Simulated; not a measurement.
All-electron atom: Pa15+ in [Xe] 4f14 5d8.

All-electron calculation, Dirac Kohn-Sham, BLYP, spin-unpolarised, spherical densities, finite nucleus; open shells fill j = l - 1/2 first; Fermi nuclear charge, rms radius 5.6995 fm. Program: a radial shooting solver on a logarithmic mesh with Libxc functionals.

Energy parts (eV):
total: -740750.75
kinetic: 901074.98
electron-nucleus: -1885859.78
Hartree: 256567.83
exchange-correlation: -12533.78

Orbitals (lengths in bohr, moments of r in powers of bohr; r(max) is where P^2 peaks):
orbital  occ.  eigenvalue (eV)    r(max)  small-component weight
1s1/2       2        -112905.7  0.008290                1.24e-01
2s1/2       2        -21216.59   0.04938                2.92e-02
2p1/2       2        -20481.51   0.03532                2.94e-02
2p3/2       4        -16855.30   0.04412                2.49e-02
3s1/2       2        -5531.166    0.1393                1.00e-02
3p1/2       2        -5192.576    0.1289                9.97e-03
3p3/2       4        -4359.298    0.1465                8.67e-03
3d3/2       4        -3813.352    0.1127                8.56e-03
3d5/2       6        -3643.205    0.1174                8.23e-03
4s1/2       2        -1591.324    0.3101                3.62e-03
4p1/2       2        -1438.391    0.3060                3.52e-03
4p3/2       4        -1221.757    0.3401                3.02e-03
4d3/2       4        -975.4441    0.3279                2.82e-03
4d5/2       6        -935.3787    0.3378                2.69e-03
4f5/2       6        -612.0102    0.2879                2.36e-03
4f7/2       8        -601.6259    0.2922                2.31e-03
5s1/2       2        -543.2580    0.6430                1.19e-03
5p1/2       2        -483.2190    0.6610                1.10e-03
5p3/2       4        -429.7621    0.7289                9.49e-04
5d3/2       4        -338.9645    0.7808                7.92e-04
5d5/2       4        -330.3088    0.8015                7.61e-04

The highest occupied level is 5d5/2 at -330.31 eV. The electron density at the nucleus is 5.723e+06 e/bohr^3. Summed over all electrons, <r^2> = 16.37 bohr^2, which gives a Langevin (diamagnetic) susceptibility term of -13 x 10^-6 cm^3/mol.

The run behind this took 0.17 s of wall time on one thread (processor not recorded).
